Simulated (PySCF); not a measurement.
Isomers of C4H11NO3Si2, mass 177.028 u with the commonest isotopes. Computed with PBE0/pcSseg-1 in PySCF (dipole) on a GFN2-xTB geometry, gas phase. One conformer each, none proved a minimum here; rigid rotors.

Problem. Order these by out-of-plane moment Σ m c² = (Ia + Ib − Ic)/2, smallest first.
A. `[NH2:1][Si@@:2]1([O:3][SiH3:4])[CH2:5][CH2:6][O:7][C:8](=[O:9])[CH2:10]1` with H–N1–Si2–O3 33° and 172°, N1–Si2–O3–Si4 22°, N1–Si2–C5–C6 122°, Si2–C5–C6–O7 -53°, C5–C6–O7–C8 63°, C6–O7–C8–O9 -174°
B. `[CH3:1][NH:2][SiH2:3][O:4][C:5](=[O:6])/[CH:7]=[CH:8]\[O:9][SiH3:10]` with C1–N2–Si3–O4 175°, N2–Si3–O4–C5 173°, Si3–O4–C5–O6 0°, O4–C5–C7–C8 179°, C7–C8–O9–Si10 -156°
C. `[O:1]=[CH:2][N:3]1[CH2:4][CH2:5][CH2:6][O:7][Si@@H:8]1[O:9][SiH3:10]` with O1–C2–N3–C4 -178°, O7–Si8–O9–Si10 166°, C2–N3–C4–C5 140°, N3–C4–C5–C6 69°, C4–C5–C6–O7 -50°, C5–C6–O7–Si8 -1°
D. `[NH2:1][C:2](=[O:3])[CH2:4][CH2:5][O:6][C:7](=[O:8])[SiH2:9][SiH3:10]` with H–N1–C2–O3 180° and 0°, N1–C2–C4–C5 60°, C2–C4–C5–O6 -131°, C4–C5–O6–C7 77°, C5–O6–C7–O8 -1°

Solution. B (11.29 u·Å²), C (34.20 u·Å²), D (71.11 u·Å²), A (91.37 u·Å²).

Problem. Order these by dipole moment, smallest first.
A. `[CH3:1][NH:2][SiH2:3][O:4][C:5](=[O:6])/[CH:7]=[CH:8]\[O:9][SiH3:10]` with C1–N2–Si3–O4 175°, N2–Si3–O4–C5 173°, Si3–O4–C5–O6 0°, O4–C5–C7–C8 179°, C7–C8–O9–Si10 -156°
B. `[NH2:1][C:2](=[O:3])[CH2:4][CH2:5][O:6][C:7](=[O:8])[SiH2:9][SiH3:10]` with H–N1–C2–O3 180° and 0°, N1–C2–C4–C5 60°, C2–C4–C5–O6 -131°, C4–C5–O6–C7 77°, C5–O6–C7–O8 -1°
C. `[O:1]=[CH:2][N:3]1[CH2:4][CH2:5][CH2:6][O:7][Si@@H:8]1[O:9][SiH3:10]` with O1–C2–N3–C4 -178°, O7–Si8–O9–Si10 166°, C2–N3–C4–C5 140°, N3–C4–C5–C6 69°, C4–C5–C6–O7 -50°, C5–C6–O7–Si8 -1°

Solution. A (2.40 D), C (4.09 D), B (4.51 D).

Problem. Order these by rotational constant A, largest first.
A. `[NH2:1][C:2](=[O:3])[CH2:4][CH2:5][O:6][C:7](=[O:8])[SiH2:9][SiH3:10]` with H–N1–C2–O3 180° and 0°, N1–C2–C4–C5 60°, C2–C4–C5–O6 -131°, C4–C5–O6–C7 77°, C5–O6–C7–O8 -1°
B. `[CH3:1][NH:2][SiH2:3][O:4][C:5](=[O:6])/[CH:7]=[CH:8]\[O:9][SiH3:10]` with C1–N2–Si3–O4 175°, N2–Si3–O4–C5 173°, Si3–O4–C5–O6 0°, O4–C5–C7–C8 179°, C7–C8–O9–Si10 -156°
C. `[O:1]=[CH:2][N:3]1[CH2:4][CH2:5][CH2:6][O:7][Si@@H:8]1[O:9][SiH3:10]` with O1–C2–N3–C4 -178°, O7–Si8–O9–Si10 166°, C2–N3–C4–C5 140°, N3–C4–C5–C6 69°, C4–C5–C6–O7 -50°, C5–C6–O7–Si8 -1°
D. `[NH2:1][Si@@:2]1([O:3][SiH3:4])[CH2:5][CH2:6][O:7][C:8](=[O:9])[CH2:10]1` with H–N1–Si2–O3 33° and 172°, N1–Si2–O3–Si4 22°, N1–Si2–C5–C6 122°, Si2–C5–C6–O7 -53°, C5–C6–O7–C8 63°, C6–O7–C8–O9 -174°

Solution. B (4470 MHz), A (2687 MHz), D (1961 MHz), C (1592 MHz).

```json
{"SMILES": "CN[SiH2]OC(=O)/C=C\\O[SiH3]", "point group": "C1", "Ia (u·Å²)": "113.06", "Ib (u·Å²)": "1652.81", "Ic (u·Å²)": "1743.30", "κ": "-0.99", "μa (D)": "0.99", "μb (D)": "2.18", "μc (D)": "0.07"}
{"SMILES": "NC(=O)CCOC(=O)[SiH2][SiH3]", "point group": "C1", "Ia (u·Å²)": "188.07", "Ib (u·Å²)": "1394.83", "Ic (u·Å²)": "1440.69", "κ": "-0.99", "μa (D)": "4.50", "μb (D)": "0.35", "μc (D)": "0.03"}
{"SMILES": "N[Si@@]1(O[SiH3])CCOC(=O)C1", "point group": "C1", "Ia (u·Å²)": "257.73", "Ib (u·Å²)": "886.57", "Ic (u·Å²)": "961.56", "κ": "-0.94", "μa (D)": "4.22", "μb (D)": "1.61", "μc (D)": "0.07"}
{"SMILES": "O=CN1CCCO[Si@@H]1O[SiH3]", "point group": "C1", "Ia (u·Å²)": "317.53", "Ib (u·Å²)": "658.99", "Ic (u·Å²)": "908.13", "κ": "-0.59", "μa (D)": "3.96", "μb (D)": "0.11", "μc (D)": "1.01"}
```

Timing: 4 timed runs behind this (PBE0/pcSseg-1 NMR shielding; inputs of 21 atoms) took 52 to 56 s of wall time each, on one thread of Arm Neoverse V2. The hosts were shared with other jobs.
